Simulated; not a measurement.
Born–Oppenheimer molecular dynamics of CH$_{7}$B$_{2}$FOSi (13 atoms, charge 0, multiplicity 1). It goes on from the last frame of an earlier run, with new velocities.

Computed with RKS r2SCANh-D4/6-31G.

```
ensemble        : NVT, Langevin thermostat
time step       : 0.25 fs
steps asked     : 266
set temperature : 1000 K
friction        : 0.02 /fs
seed            : 567424
```

Frames 0.25 fs apart, positions in Å, forces in eV/Å.

Velocities at 17.5 fs (Å/ps):

```
B -0.79 -3.45 -15.20
O -6.85 2.96 -0.28
C -0.69 -6.91 4.97
F -4.06 -0.13 3.09
B -12.58 -0.99 12.17
Si 0.51 0.75 -3.47
H -25.89 -16.48 2.32
H -2.04 12.12 -4.90
H 45.52 -8.14 -19.47
H 45.60 4.42 8.02
H 46.91 -21.38 10.55
H -6.23 12.52 -21.20
H 13.79 -16.02 -1.75
```

```xyz
13
Properties=species:S:1:pos:R:3:forces:R:3 time_fs=17.5 energy_less_start_eV=0.831 T=565
B -2.087 -1.829 0.382 -0.72 -1.45 -2.61
O -1.243 -0.837 -0.073 1.66 1.75 2.56
C -0.838 0.292 0.898 2.11 -0.34 -1.71
F 0.302 -0.046 1.982 -1.63 -0.02 -1.58
B 0.251 1.335 0.275 -0.08 -1.78 -1.15
Si 1.667 0.600 -1.191 0.33 1.80 2.62
H -2.182 -2.752 -0.532 0.05 1.18 1.71
H -2.822 -1.732 1.312 0.34 -0.02 0.38
H -1.703 0.526 1.467 -0.66 0.24 0.81
H 0.308 2.508 0.439 -0.27 0.07 0.63
H 1.016 -0.284 -2.112 -0.24 -1.05 -0.78
H 2.907 0.100 -0.325 -0.94 0.14 -0.98
H 2.078 1.886 -1.921 0.05 -0.52 0.11
13
Properties=species:S:1:pos:R:3:forces:R:3 time_fs=17.75 energy_less_start_eV=0.837 T=543
B -2.087 -1.830 0.378 -0.81 -1.44 -2.49
O -1.244 -0.836 -0.073 1.70 1.75 2.51
C -0.838 0.290 0.899 2.48 -0.42 -1.96
F 0.301 -0.046 1.982 -1.62 -0.03 -1.58
B 0.248 1.335 0.278 0.02 -1.73 -1.21
Si 1.667 0.600 -1.192 0.31 1.83 2.67
H -2.188 -2.755 -0.532 0.08 1.19 1.68
H -2.822 -1.729 1.311 0.37 -0.04 0.33
H -1.692 0.524 1.463 -1.08 0.33 1.08
H 0.319 2.509 0.441 -0.30 0.01 0.64
H 1.028 -0.290 -2.109 -0.28 -1.10 -0.84
H 2.905 0.104 -0.330 -0.90 0.12 -0.94
H 2.081 1.882 -1.921 0.04 -0.47 0.08
13
Properties=species:S:1:pos:R:3:forces:R:3 time_fs=18 energy_less_start_eV=0.842 T=531
B -2.087 -1.831 0.373 -0.89 -1.41 -2.35
O -1.246 -0.836 -0.073 1.76 1.76 2.45
C -0.838 0.289 0.900 2.79 -0.50 -2.17
F 0.301 -0.046 1.983 -1.61 -0.04 -1.58
B 0.244 1.334 0.281 0.12 -1.66 -1.26
Si 1.667 0.600 -1.192 0.27 1.84 2.71
H -2.193 -2.757 -0.531 0.10 1.20 1.65
H -2.822 -1.726 1.309 0.40 -0.07 0.29
H -1.682 0.523 1.459 -1.47 0.42 1.33
H 0.330 2.511 0.443 -0.34 -0.07 0.64
H 1.039 -0.295 -2.107 -0.32 -1.14 -0.88
H 2.902 0.108 -0.336 -0.84 0.10 -0.88
H 2.084 1.877 -1.921 0.04 -0.43 0.06
13
Properties=species:S:1:pos:R:3:forces:R:3 time_fs=18.25 energy_less_start_eV=0.843 T=517
B -2.087 -1.832 0.369 -0.96 -1.38 -2.20
O -1.247 -0.835 -0.073 1.80 1.76 2.40
C -0.838 0.287 0.900 3.04 -0.56 -2.35
F 0.301 -0.045 1.984 -1.60 -0.05 -1.59
B 0.241 1.334 0.283 0.23 -1.57 -1.30
Si 1.667 0.600 -1.193 0.21 1.84 2.73
H -2.196 -2.759 -0.528 0.12 1.18 1.59
H -2.822 -1.722 1.308 0.42 -0.09 0.25
H -1.673 0.522 1.457 -1.80 0.49 1.55
H 0.341 2.513 0.446 -0.38 -0.16 0.64
H 1.048 -0.302 -2.105 -0.34 -1.16 -0.92
H 2.898 0.113 -0.342 -0.78 0.07 -0.82
H 2.088 1.872 -1.922 0.04 -0.37 0.03
13
Properties=species:S:1:pos:R:3:forces:R:3 time_fs=18.5 energy_less_start_eV=0.839 T=567
B -2.088 -1.833 0.365 -1.00 -1.32 -2.06
O -1.249 -0.834 -0.072 1.84 1.75 2.34
C -0.838 0.285 0.900 3.24 -0.61 -2.49
F 0.301 -0.045 1.984 -1.58 -0.07 -1.59
B 0.238 1.333 0.286 0.34 -1.50 -1.35
Si 1.667 0.600 -1.194 0.13 1.82 2.73
H -2.200 -2.762 -0.525 0.13 1.16 1.53
H -2.821 -1.719 1.306 0.42 -0.11 0.22
H -1.664 0.522 1.456 -2.08 0.55 1.72
H 0.351 2.514 0.450 -0.42 -0.24 0.64
H 1.056 -0.309 -2.103 -0.35 -1.18 -0.93
H 2.894 0.117 -0.348 -0.70 0.04 -0.76
H 2.093 1.865 -1.923 0.04 -0.31 0.00
13
Properties=species:S:1:pos:R:3:forces:R:3 time_fs=18.75 energy_less_start_eV=0.830 T=556
B -2.088 -1.835 0.361 -1.02 -1.24 -1.93
O -1.250 -0.833 -0.072 1.86 1.73 2.29
C -0.837 0.283 0.899 3.35 -0.66 -2.57
F 0.301 -0.045 1.985 -1.56 -0.08 -1.60
B 0.234 1.332 0.289 0.46 -1.43 -1.41
Si 1.667 0.600 -1.195 0.02 1.77 2.72
H -2.204 -2.764 -0.520 0.15 1.13 1.46
H -2.820 -1.716 1.303 0.42 -0.13 0.21
H -1.657 0.523 1.456 -2.28 0.60 1.85
H 0.363 2.515 0.454 -0.46 -0.30 0.64
H 1.064 -0.316 -2.101 -0.36 -1.17 -0.93
H 2.889 0.122 -0.355 -0.61 -0.01 -0.68
H 2.098 1.856 -1.923 0.04 -0.23 -0.05
13
Properties=species:S:1:pos:R:3:forces:R:3 time_fs=19 energy_less_start_eV=0.814 T=554
B -2.089 -1.837 0.356 -1.01 -1.13 -1.81
O -1.251 -0.832 -0.072 1.88 1.70 2.24
C -0.837 0.282 0.898 3.35 -0.69 -2.59
F 0.301 -0.045 1.985 -1.54 -0.09 -1.61
B 0.231 1.331 0.292 0.58 -1.34 -1.46
Si 1.667 0.600 -1.196 -0.12 1.70 2.70
H -2.206 -2.764 -0.516 0.16 1.08 1.38
H -2.818 -1.713 1.300 0.40 -0.14 0.22
H -1.651 0.523 1.457 -2.40 0.62 1.92
H 0.374 2.515 0.458 -0.50 -0.37 0.63
H 1.071 -0.323 -2.101 -0.35 -1.16 -0.92
H 2.883 0.127 -0.362 -0.51 -0.05 -0.59
H 2.103 1.846 -1.922 0.06 -0.12 -0.11
13
Properties=species:S:1:pos:R:3:forces:R:3 time_fs=19.25 energy_less_start_eV=0.795 T=569
B -2.090 -1.838 0.352 -1.00 -1.02 -1.69
O -1.253 -0.831 -0.071 1.91 1.68 2.19
C -0.836 0.280 0.897 3.28 -0.71 -2.55
F 0.301 -0.046 1.986 -1.51 -0.10 -1.62
B 0.228 1.330 0.295 0.71 -1.24 -1.51
Si 1.667 0.600 -1.196 -0.29 1.59 2.66
H -2.208 -2.763 -0.511 0.16 1.02 1.28
H -2.816 -1.709 1.296 0.38 -0.16 0.23
H -1.647 0.522 1.459 -2.44 0.62 1.94
H 0.385 2.516 0.462 -0.55 -0.45 0.63
H 1.078 -0.331 -2.100 -0.34 -1.13 -0.90
H 2.876 0.133 -0.369 -0.39 -0.11 -0.49
H 2.107 1.836 -1.921 0.08 0.01 -0.18
13
Properties=species:S:1:pos:R:3:forces:R:3 time_fs=19.5 energy_less_start_eV=0.776 T=580
B -2.091 -1.840 0.348 -0.99 -0.90 -1.55
O -1.254 -0.830 -0.071 1.94 1.66 2.13
C -0.835 0.279 0.895 3.14 -0.72 -2.46
F 0.300 -0.046 1.986 -1.48 -0.11 -1.62
B 0.225 1.329 0.298 0.85 -1.12 -1.57
Si 1.667 0.600 -1.196 -0.47 1.48 2.61
H -2.210 -2.761 -0.507 0.16 0.94 1.18
H -2.814 -1.706 1.293 0.36 -0.18 0.24
H -1.644 0.521 1.462 -2.42 0.60 1.92
H 0.397 2.517 0.465 -0.60 -0.55 0.62
H 1.085 -0.339 -2.100 -0.32 -1.09 -0.86
H 2.869 0.140 -0.377 -0.27 -0.16 -0.39
H 2.111 1.825 -1.921 0.10 0.13 -0.25
13
Properties=species:S:1:pos:R:3:forces:R:3 time_fs=19.75 energy_less_start_eV=0.753 T=588
B -2.092 -1.841 0.344 -0.96 -0.77 -1.41
O -1.254 -0.829 -0.071 1.96 1.64 2.08
C -0.834 0.278 0.894 2.92 -0.71 -2.31
F 0.300 -0.046 1.986 -1.44 -0.12 -1.63
B 0.221 1.328 0.300 0.99 -0.99 -1.62
Si 1.667 0.601 -1.197 -0.67 1.37 2.55
H -2.213 -2.759 -0.502 0.16 0.85 1.07
H -2.811 -1.703 1.290 0.33 -0.19 0.26
H -1.641 0.520 1.466 -2.33 0.57 1.83
H 0.409 2.518 0.469 -0.65 -0.64 0.62
H 1.091 -0.348 -2.099 -0.30 -1.05 -0.83
H 2.862 0.145 -0.384 -0.13 -0.22 -0.28
H 2.115 1.815 -1.921 0.12 0.25 -0.32
13
Properties=species:S:1:pos:R:3:forces:R:3 time_fs=20 energy_less_start_eV=0.728 T=586
B -2.093 -1.842 0.339 -0.93 -0.61 -1.26
O -1.255 -0.828 -0.071 1.97 1.61 2.03
C -0.833 0.276 0.892 2.63 -0.68 -2.12
F 0.299 -0.046 1.986 -1.41 -0.13 -1.64
B 0.218 1.326 0.302 1.13 -0.88 -1.67
Si 1.668 0.601 -1.197 -0.88 1.25 2.46
H -2.216 -2.756 -0.496 0.16 0.74 0.93
H -2.808 -1.701 1.287 0.30 -0.20 0.28
H -1.640 0.520 1.471 -2.17 0.51 1.70
H 0.422 2.518 0.474 -0.70 -0.72 0.61
H 1.097 -0.357 -2.099 -0.27 -0.98 -0.77
H 2.854 0.150 -0.391 0.01 -0.28 -0.17
H 2.119 1.805 -1.921 0.14 0.37 -0.39
13
Properties=species:S:1:pos:R:3:forces:R:3 time_fs=20.25 energy_less_start_eV=0.704 T=623
B -2.094 -1.844 0.335 -0.90 -0.44 -1.09
O -1.256 -0.827 -0.071 1.99 1.59 1.97
C -0.832 0.275 0.890 2.28 -0.64 -1.88
F 0.298 -0.046 1.986 -1.37 -0.14 -1.64
B 0.215 1.325 0.304 1.27 -0.78 -1.71
Si 1.668 0.601 -1.198 -1.10 1.10 2.36
H -2.220 -2.753 -0.490 0.16 0.62 0.79
H -2.805 -1.699 1.284 0.27 -0.21 0.30
H -1.640 0.520 1.477 -1.96 0.44 1.52
H 0.433 2.517 0.479 -0.75 -0.78 0.60
H 1.103 -0.367 -2.100 -0.23 -0.90 -0.70
H 2.847 0.154 -0.398 0.16 -0.34 -0.05
H 2.122 1.796 -1.922 0.17 0.48 -0.46
```

Of the whole run (66 fs, mean temperature of the second half 915 K): A run of 0.067 ps of so small a system gives no equilibrium averages. Limits of this set-up: no polarisation functions.

Time of the run: 20 min on 2 threads of Arm Neoverse N1, on a shared host, peak memory 0.16 GiB.
